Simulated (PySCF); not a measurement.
This PySCF input asks for the NMR shieldings of `[SiH3]CC[SiH2]O[SiH3]`, C2H12OSi3; the geometry comes from GFN2-xTB.

```python
import basis_set_exchange as bse
import numpy as np
from pyscf import gto, dft
from pyscf.prop import nmr

atoms = """
Si   -3.288483    0.870916   -0.709816
C    -1.898531   -0.397847   -0.441809
C    -0.513030    0.248466   -0.403357
Si    0.867467   -1.025007   -0.130876
O     2.283789   -0.238576   -0.152484
Si    3.852391    0.150733   -0.159000
H    -4.581506    0.185051   -0.766428
H    -3.294227    1.831482    0.396555
H    -3.057832    1.590015   -1.965759
H    -2.063114   -0.944104    0.489188
H    -1.921148   -1.146295   -1.236307
H    -0.343326    0.789813   -1.337236
H    -0.490296    1.000187    0.389285
H     0.756018   -1.669859    1.180203
H     0.904073   -2.018879   -1.207529
H     4.557593   -0.791577    0.708698
H     3.908042    1.520069    0.347769
H     4.313362    0.051729   -1.542274
"""
names = dict.fromkeys(["Si", "C", "O", "H"], "pcSseg-1")
basis = {el: gto.basis.parse(bse.get_basis(n, elements=[el], fmt="nwchem")) for el, n in names.items()}
mol = gto.M(atom=atoms, basis=basis, charge=0, verbose=0)
mf = dft.RKS(mol, xc="PBE0")
mf.grids.level = 2
mf.grids.alignment = dft.numint.BLKSIZE   # the property module wants whole blocks of grid points
mf.conv_tol = 1e-9
mf.kernel()

calc = nmr.RKS(mf)   # GIAO
C = mf.mo_coeff
Co = C[:, mf.mo_occ > 0]
resp = mf.gen_response(singlet=True, hermi=2)
def vind(x):   # induced exchange potential for any number of trial vectors
    d = np.einsum("pi,xij,qj->xpq", C, 2 * x.reshape(-1, C.shape[1], Co.shape[1]), Co, optimize=True)
    return np.einsum("xpq,pi,qj->xij", resp(d - d.transpose(0, 2, 1)), C, Co, optimize=True).ravel()
mo1, _ = nmr.rhf.solve_mo1(calc, with_cphf=vind)
sigma = calc.kernel(mo1)
for i, s in enumerate(sigma):   # ppm
    print("%2d %-2s %9.2f" % (i, mol.atom_pure_symbol(i), np.trace(s) / 3))
```

Question: What are the results?

Answer: 
```
 0 Si    414.81
 1 C     186.94
 2 C     172.43
 3 Si    372.78
 4 O     325.93
 5 Si    393.36
 6 H      27.67
 7 H      27.91
 8 H      27.92
 9 H      31.27
10 H      31.25
11 H      30.76
12 H      30.71
13 H      26.69
14 H      26.71
15 H      26.57
16 H      26.60
17 H      26.57
```

These numbers come from an equivalent density-fitted implementation of the same equations, which agrees with the script to about 0.01 ppm for H and up to a few tenths of a ppm for heavy atoms, so last digits may differ.

Size and cost of the density-fitted run: 183 basis functions, 51 s wall time on 1 thread of an Arm Neoverse N1, shared host; peak memory 0.83 GiB.
